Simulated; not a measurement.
Reactions of C₂H₇O₂V, SMILES `[CH3][V]([CH3])(=[O])[OH]`.

Program: an electronic-structure code. Geometries: PBE0-D4/def2-TZVP. ΔE: electronic, gas phase. CCSD(T)/CBS adds triple-zeta CCSD(T) − MP2 to the extrapolated MP2 energy (def2 sets, frozen cores). This one scheme is used for every species. Functionals use def2-TZVPP. For V outer-core shells are correlated without core-valence functions, which leaves a few kJ/mol of doubt a bond. Scalar relativity is left out up to krypton. Each species was taken in one conformer, which may not be the lowest.

| reaction | r2SCAN-D4 (kJ/mol) | RPA@PBE/def2-TZVPP (kJ/mol) | PBE0-D4 (kJ/mol) | B97M-V (kJ/mol) |
| --- | --- | --- | --- | --- |
| `[CH3][V]([CH3])(=[O])[OH]` + H–F → `[CH3][V](=[O])([OH])[F]` + CH₄ | -196 | -180 | -181 | -198 |
| `[CH3][V]([CH3])(=[O])[OH]` + H–F → `[CH3][V]([CH3])(=[O])[F]` + H₂O | -52 | -44 | -49 | -54 |
| `[CH3][V]([CH3])(=[O])[OH]` + NH₃ → `[CH3][V]([NH2])(=[O])[OH]` + CH₄ | -130 | -128 | -125 | -128 |
| `[CH3][V]([CH3])(=[O])[OH]` + H₂O → `[CH3][V](=[O])([OH])[OH]` + CH₄ | -147 | -139 | -136 | -148 |
| `[CH3][V]([CH3])(=[O])[OH]` + HCl → `[CH3][V](=[O])([OH])[Cl]` + CH₄ | -185 | -172 | -176 | -187 |

(1) Give the CCSD(T)/CBS values in the same order. (Best estimate.)

Largest T1 diagnostic: 0.032, for `[CH3][V]([NH2])(=[O])[OH]`, so its coupled-cluster energy is less sure.

## Answers

(1) Computed: -172, -44, -127, -134, -174 kJ/mol.

Wall times of runs on species here (2 to 12 atoms): PBE0-D4/def2-TZVPP single point (11 runs), 0.15 to 7.5 s each; CCSD(T)/def2-TZVPP single point (11 runs), 0.25 s to 13 min each. They ran on 2 to 4 threads of various AMD EPYC, Arm Neoverse and Intel Xeon processors (where recorded). Some hosts were shared, so the times are rough. The program was a development build.
